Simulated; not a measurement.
Reactions of CH6ClNSi (`C[SiH](N)Cl`).

Gas-phase electronic energies from the program, PBE0-D4/def2-TZVP geometries. CCSD(T)/CBS adds triple-zeta CCSD(T) − MP2 to the extrapolated MP2 energy (def2 sets, frozen cores). This one scheme is used for every species. Functionals use def2-TZVPP. One conformer a species, not always the lowest.

```json
{"reaction": "`C[SiH](N)Cl` + CH₃NH₂ → `CN[SiH](C)N` + HCl", "MP2/CBS(def2) (kJ/mol)": "55", "r2SCAN-D4 (kJ/mol)": "56", "B2PLYP (kJ/mol)": "55", "ωB97M-V (kJ/mol)": "54"}
{"reaction": "`C[SiH](N)Cl` + `N[SiH2]CBCl` → `N[SiH2]C[SiH](N)Cl` + `CBCl`", "MP2/CBS(def2) (kJ/mol)": "-3", "r2SCAN-D4 (kJ/mol)": "-2", "B2PLYP (kJ/mol)": "1", "ωB97M-V (kJ/mol)": "-5"}
{"reaction": "`C[SiH](N)Cl` + `[NH2][AlH][O][SiH2][SiH3]` → `N[SiH](N)Cl` + `[CH3][AlH][O][SiH2][SiH3]`", "MP2/CBS(def2) (kJ/mol)": "34", "r2SCAN-D4 (kJ/mol)": "34", "B2PLYP (kJ/mol)": "34", "ωB97M-V (kJ/mol)": "32"}
{"reaction": "`C[SiH](N)Cl` + `OC=S` → `C[SiH](Cl)OC=S` + NH₃", "MP2/CBS(def2) (kJ/mol)": "-34", "r2SCAN-D4 (kJ/mol)": "-30", "B2PLYP (kJ/mol)": "-32", "ωB97M-V (kJ/mol)": "-30"}
```

**Question.** Give the CCSD(T)/CBS values in the same order. (Estimate.)

**Answer.** The calculation gave: 52, -3, 34, -34 kJ/mol.

Largest T1 diagnostic: 0.018, for `OC=S`.

Wall-clock times of runs on species here: PBE0-D4/def2-TZVP relaxation (13 runs), 0.65 s to 2.1 min each. They ran on 2 to 4 threads of various AMD EPYC, Arm Neoverse and Intel Xeon processors (where recorded), plus one NVIDIA H100 GPU for 2 of the runs. Some shared hosts and GPUs; development build.
